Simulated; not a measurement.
Kinetic energies: the exact non-interacting value of the Kohn-Sham orbitals and orbital-free approximations, as 100 (|E| - |E exact|)/|E exact|, negative where the magnitude is too small. Species: He [He]; Be [He] 2s2; Ra2+ [Rn]. Calculated with a radial shooting solver on a logarithmic mesh with Libxc functionals: non-relativistic Kohn-Sham, exchange-only PBE, spin-polarised, spherical densities, point nucleus. Every spin shell is full or empty, so the densities are truly spherical. Functionals are evaluated on that one density, not self-consistently.

| functional | He | Be | Ra2+ |
|---|---|---|---|
| exact (hartree) | 2.85204 | 14.5450 | 23092.3 |
| Thomas-Fermi | -11.52 | -10.26 | -4.46 |
| von Weizsacker | 0.00 | -6.47 | -65.72 |
| TF + vW/9 | -0.41 | +0.14 | -0.65 |
| LC94 | -0.71 | +0.10 | +0.04 |
| APBEK | -0.76 | +0.11 | +0.06 |
| revAPBEK | +0.12 | +0.94 | +0.19 |
| Perdew 92 | -0.39 | +0.16 | -0.64 |
| Thakkar | -0.38 | +0.35 | -0.79 |
| Pearson | -5.18 | -4.19 | -0.79 |
| LKT | +58.50 | +54.27 | +15.36 |
| PG1 | +50.79 | +46.83 | +11.97 |
| DePristo-Kress | -0.74 | -1.39 | -0.18 |
| Ernzerhof | +2.74 | +2.22 | -0.45 |

Timing: 3 timed runs behind this took 0.05 to 0.2 s of wall time each, on one thread (processor not recorded).
